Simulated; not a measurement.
An input meant for C₂H₆AlN⁻, that is Al(CNMe)H3 with one electron more (charge -1, doublet).

```yaml
crystal:
  periodic: [false, false, false]
  atoms:
    - {symbol: Al, position_ang: [0.000835, 0.005169, -2.430799]}
    - {symbol: C, position_ang: [-0.001004, 0.001367, -0.346600]}
    - {symbol: N, position_ang: [-0.002928, -0.000864, 0.819903]}
    - {symbol: C, position_ang: [-0.000606, -0.004835, 2.230058]}
    - {symbol: H, position_ang: [-1.035703, -0.015799, 2.601195]}
    - {symbol: H, position_ang: [0.509285, 0.896101, 2.601015]}
    - {symbol: H, position_ang: [0.526493, -0.897956, 2.595840]}
    - {symbol: H, position_ang: [1.585812, 0.006958, -2.687793]}
    - {symbol: H, position_ang: [-0.792219, 1.377187, -2.689346]}
    - {symbol: H, position_ang: [-0.789976, -1.367347, -2.693473]}
basis:
  gaussian: {orbitals: STO-3G, final_grid: {core_spheres: 1, valence_spheres: 1, degree: 5}}
total_charge: -1
magnetization: {spin_polarized: true, initial_magnetization: 1}
hamiltonian: {xc: {name: PBE}}
scf: {omitted_lower_state_checks: [starts]}
```

```sh
$ dft run in.yaml --threads 4 --pin off --events-out ev --progress --plain --max-ram 3916MiB
```

Shortened log:

```
Functional definition: PBE
381 factors; integrals over basis functions are off by at most 7.9e-5 eV
mean field evaluation 1: about -10113.5376 eV, gradient 2.5e1 eV
mean field evaluation 2: about -10093.2894 eV, gradient 5.7e1 eV
mean field evaluation 4: about -10117.4170 eV, gradient 3.1e0 eV
mean field evaluation 8: about -10086.6814 eV, gradient 1.4e1 eV
mean field evaluation 16: about -10088.1225 eV, gradient 5.0e-3 eV
mean field -10088.12250031 eV, -370.7316639115 hartree, gradient 3.4e-6 eV, S^2 0.753050; 0 other end points of the search recorded, 0 dependent functions left out
reference -10088.12250156 eV, -370.7316639574 hartree; 20, 19 occupied and 10, 11 virtual orbitals, 381 factors
Total energy: -10088.12250156 eV, -370.7316639574 hartree
Checks for a lower state left out: starts
```

In this input the integration grid is far too coarse. The run converged. The result belongs to that input, not to the species as meant.

The highest occupied level of an anion often lies above zero with these methods, and sets without diffuse functions describe the outer electron poorly.

Time and hardware: the calculation behind this (10 atoms in its input) took 0.25 s of wall time on 4 threads of Arm Neoverse V1. The host was shared with other jobs. The program was a development build.
